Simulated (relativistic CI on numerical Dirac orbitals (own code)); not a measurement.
## Radial parameters of Rn XVI

Method of calculation: Dirac-Coulomb-Breit CI, KLI orbitals optimised for each configuration, model QED, unscaled Slater integrals (own radial code, finite nucleus).

Slater integrals F^k, G^k are unscaled and averaged over j, outside the closed core [Kr] 4d10 4f14; ζ comes from projecting the Hamiltonian with its Breit term on Σ l·s of the shell.

- 5s²5p⁶5d³: F^2(5d,5d) = 113360, F^4(5d,5d) = 77987, ζ(5d) = 18955 cm⁻¹; <r>(5d) = 0.9328, <r^2>(5d) = 0.9765 (bohr units).
- 5s²5p⁶5d²5f: F^2(5d,5d) = 113440, F^4(5d,5d) = 78024, ζ(5d) = 19169, F^2(5d,5f) = 97143, F^4(5d,5f) = 65056, G^1(5d,5f) = 118170, G^3(5d,5f) = 74821, G^5(5d,5f) = 54201, ζ(5f) = 2052.1 cm⁻¹; <r>(5d) = 0.9313, <r^2>(5d) = 0.974, <r>(5f) = 1.129, <r^2>(5f) = 1.443 (bohr units).
- 5s²5p⁵5d⁴: ζ(5p) = 198650, F^2(5d,5d) = 113520, F^4(5d,5d) = 78095, F^2(5p,5d) = 118390, G^1(5p,5d) = 146400, G^3(5p,5d) = 93172, ζ(5d) = 19136 cm⁻¹; <r>(5p) = 0.817, <r^2>(5p) = 0.7465, <r>(5d) = 0.9312, <r^2>(5d) = 0.9733 (bohr units).

Question: Give the Racah parameters of the d shell in 5s²5p⁶5d³.

Answer: B = F²/49 − 5F⁴/441 = 1429 cm⁻¹ and C = 35F⁴/441 = 6189 cm⁻¹.

In this model ζ of a weakly bound d, f or g electron outside closed shells comes out too small, for d by up to a factor of two or three and at times with the wrong sign; that of an outer p electron is too small as well.

Averages of the first 10 configurations, taken without configuration mixing, which lowers the lowest level and can move excited configurations by several eV; other configurations of the list can lie among them:

```
Configuration  Parity  States  Average energy above the lowest level (eV)
    5s²5p⁶5d³    even     120                                        12.4
  5s²5p⁶5d²5f     odd     630                                       108.4
    5s²5p⁵5d⁴     odd    1260                                       110.5
  5s²5p⁶5d²6s    even      90                                        82.9
  5s²5p⁶5d²6p     odd     270                                       112.3
  5s²5p⁶5d²5g    even     810                                       179.0
     5s5p⁶5d⁴    even     420                                       192.9
 5s²5p⁶5d5f6s     odd     280                                       180.6
 5s²5p⁶5d6s6p     odd     120                                       184.4
  5s²5p⁶5d²6d    even     450                                       150.5
```

Cost: the run behind this needed 2.5 s of wall time on one thread of Intel Xeon 6975P-C (Granite Rapids). The host was shared with other jobs, which can slow a run.
